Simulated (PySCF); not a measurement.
# Exercise with solution: chemical shift, span and skew from a shielding tensor

Al(H)2(F)(HNMe2) (C2H9AlFN), SMILES CNC.[F][AlH2] (of its parts, which are bonded in the computed structure), neutral, multiplicity 1. Atoms are numbered in the order given.

```xyz
14

Al     1.0240     0.6768     0.2739
H      2.1088    -0.1483     1.1131
H      1.3209     1.1884    -1.2130
F      0.0235     1.6894     1.1976
C      0.1446    -1.8249    -0.9645
N     -0.3701    -0.7831    -0.0734
C     -1.6273    -0.1855    -0.5361
H     -0.5895    -2.6327    -1.1175
H      0.3874    -1.3746    -1.9375
H      1.0667    -2.2453    -0.5394
H     -0.5265    -1.1924     0.8504
H     -2.4182    -0.9431    -0.6610
H     -1.4478     0.3082    -1.5021
H     -1.9391     0.5802     0.1856
```

Coordinates come from a PBE0-D3(BJ)/def2-SVP optimisation.

GIAO shieldings from PBE0/pcSseg-1 (PySCF), non-relativistic, no solvent. The symmetric part of the tensor of F4 has the principal values 321.5, 393.3, 416.4 ppm. The same nucleus in CFCl3 has σ = 167.2 ppm at this level (PySCF, at its B3LYP-D3(BJ)/def2-TZVP geometry).

Question: Work out the isotropic shielding, the ¹⁹F shift against CFCl3, the span and the skew.

Answer: 
σ(iso) = (σ11 + σ22 + σ33)/3 = 377.1 ppm. δ = σ(ref) − σ(iso) = 167.2 − (377.1) = -209.9 ppm.
Span Ω = σ33 − σ11 = 94.9 ppm. Skew κ = 3(σ(iso) − σ22)/Ω = -0.51. Tumbling in solution averages the tensor to δ; in a static solid the shielding alone would spread this spin-1/2 line over Ω.
